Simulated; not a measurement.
The numbers below are computed, except where a source is named.
Correlation energies from several functionals, in hartree. Species: Mg5+ [He] 2s2 2p3; Tc [Kr] 4d5 5s2; Xe50+ [He] 2s2; Au+ [Xe] 4f14 5d10; Mc [Rn] 5f14 6d10 7s2 7p3. Code: a radial shooting solver on a logarithmic mesh with Libxc functionals. Model: non-relativistic Kohn-Sham, LDA (Slater exchange, Perdew-Wang correlation), spin-polarised, spherical densities, point nucleus. Every spin shell is full or empty, so the densities are truly spherical. Functionals are evaluated on that one density, not self-consistently.

functional      Mg5+       Tc      Xe50+      Au+       Mc
PW92        -0.54952  -3.9376   -0.53151  -8.1729  -12.518
Chachiyo    -0.53178  -3.8785   -0.52868  -8.0829  -12.395
PBE         -0.20560  -2.1452   -0.11261  -4.8143  -7.6173
LYP         -0.23956  -2.0801   -0.14312  -4.2628  -6.3915
P86         -0.23737  -2.4439   -0.38325  -5.4028  -8.5151
AM05        -0.49189  -3.6543   -0.46650  -7.7014  -11.885
TPSS        -0.21116  -2.1473   -0.11500  -4.8118  -7.6093
SCAN        -0.20897  -2.1618   -0.12259  -4.8476  -7.6722
r2SCAN      -0.21062  -2.1790   -0.12307  -4.8605  -7.6740
B95         -0.25388  -2.5959   -0.23175  -5.9653  -9.5411
Tao-Mo      -0.17907  -2.0628  -0.091299  -4.7067  -7.4842

Timing: 5 timed runs behind this took 0.04 to 0.26 s of wall time each (median 0.15 s), on one thread (processor not recorded).
